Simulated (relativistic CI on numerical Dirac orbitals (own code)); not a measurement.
## Judd-Ofelt analysis for Fm³⁺

Method of calculation: Dirac-Coulomb-Breit CI, KLI orbitals optimised for each configuration, model QED (radiative potential, 1s self-energy scaled to tabulated hydrogen-like ionisation energies), valence Slater integrals scaled by 0.75 (own radial code, finite nucleus).

Configuration 5f¹¹ alone, in intermediate coupling. Take Ω₂ = 0.32, Ω₄ = 3.46, Ω₆ = 2.6 (10⁻²⁰ cm²) and refractive index n = 1.74 as given. A_ED = 64π⁴e²ν³ n(n² + 2)²/[27h(2J + 1)] Σ Ω_λ |U^λ|², in Gaussian units with ν in cm⁻¹, and A_MD is n³ times the free-ion magnetic-dipole rate; a dash marks a rate that is forbidden or under 2 % of the level's free-ion decay.

Emitting level ²D°5/2 at 30358 cm⁻¹ (radiative decay alone: multiphonon quenching in a host is left out, and the level can lie too high or too low):

```tsv
To	ν (cm⁻¹)	U² squared	U⁴ squared	U⁶ squared	Free-ion A(M1) (s⁻¹)
⁴I°15/2	30358	0.0000	0.0000	0.1346	-
²G°9/2	22167	0.3323	0.1912	0.0372	-
²H°11/2	20201	0.0000	0.3005	0.0056	-
⁴I°13/2	17612	0.0000	0.0301	0.0399	-
²P°3/2	17374	0.1741	0.0611	0.0000	21.3
²H°9/2	10730	0.0000	0.1895	0.0249	-
²D°5/2	10241	0.4231	0.1062	0.0000	0.623
⁴G°11/2	8577	0.0000	0.3377	0.0486	-
⁴F°7/2	8064	0.0105	0.0812	0.0048	6.51
⁴S°3/2	6526	0.1270	0.0126	0.0000	1.37
²G°7/2	5628	0.0865	0.0093	0.0001	-
²K°15/2	4928	0.0000	0.0000	0.0008	-
⁴G°9/2	3460	0.4043	0.0051	0.0808	-
```

**Question.** Give the rates, branching ratios and the radiative lifetime.

**Answer.** The rates are:

```csv
To,λ (nm),A_ED (s⁻¹),A_MD (s⁻¹),β (%)
⁴I°15/2,329,5770,0,29.5
²G°9/2,451,5550,0,28.4
²H°11/2,495,5120,0,26.2
⁴I°13/2,568,669,0,3.4
²P°3/2,576,825,112,4.8
²H°9/2,932,524,0,2.7
²D°5/2,976,318,3.28,1.6
⁴G°11/2,1166,481,0,2.5
⁴F°7/2,1240,91.8,34.3,0.6
⁴S°3/2,1532,13.8,7.22,0.1
²G°7/2,1777,6.29,0,0.0
²K°15/2,2029,0.155,0,0.0
⁴G°9/2,2890,8.72,0,0.0
```

τ_rad = 5.12e-05 s. Computed level positions enter as ν³, so measured ones would change the rates. For the strongest line (329 nm) and an assumed effective width Δλ = 3.3 nm (300 cm⁻¹), the Füchtbauer-Ladenburg formula σ = λ⁴A/(8πcn²Δλ) gives a peak emission cross-section of 0.92 × 10⁻²⁰ cm². The line to ²G°9/2 has a large U² element and is therefore hypersensitive to the surroundings through Ω₂.

The calculation behind this took 0.29 s on one thread (processor not recorded).
